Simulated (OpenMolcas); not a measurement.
Cm6+ among 12 point charges of -1 e arranged as a cuboctahedron (Oh).

| Quantity | Value |
| --- | --- |
| Program | OpenMolcas 26.06 |
| Method | CASSCF |
| Basis | ANO-RCC-VDZP [8s7p5d3f1g] |
| Scalar Hamiltonian | DKH2, point nucleus |
| Active space | 4 electrons in 7 orbitals (5f) |
| State averaging | 2S+1 = 5 even, 35 roots; 2S+1 = 3 even, 126 roots kept (CI in the orbitals of an earlier block, 103 in the spin-orbit step); 2S+1 = 1 even, 75 roots kept (CI in the orbitals of an earlier block, 31 in the spin-orbit step) |
| Spin-orbit coupling | state interaction with AMFI integrals over the reference wave functions |

All point charges move together. At R = 2.68 Å the width of the lowest J multiplet is 66 cm-1, and at R = 3.12 Å it is 30 cm-1.

A third run gives 39 cm-1. What distance was it run at?

With a power law R^-n the two known points give n = -ln(30 / 66) / ln(3.12 / 2.68) = 5.19. Then R = 2.68 × (66 / 39)^(1/5.19) = 2.966 Å. The run was at 2.95 Å, so the estimate is off by +0.016 Å.

High states are left out of the spin-orbit mixing, so the order of close 5f levels may be wrong. Point charges carry no covalency, so the field is a model and not that of real ligands. A group larger than the point group allows holds several states that coincide in this model. No measured value stands beside these numbers.

Cost: 3 timed runs behind this needed 63 s to 2.2 min of wall time each, on one thread (processor not recorded).
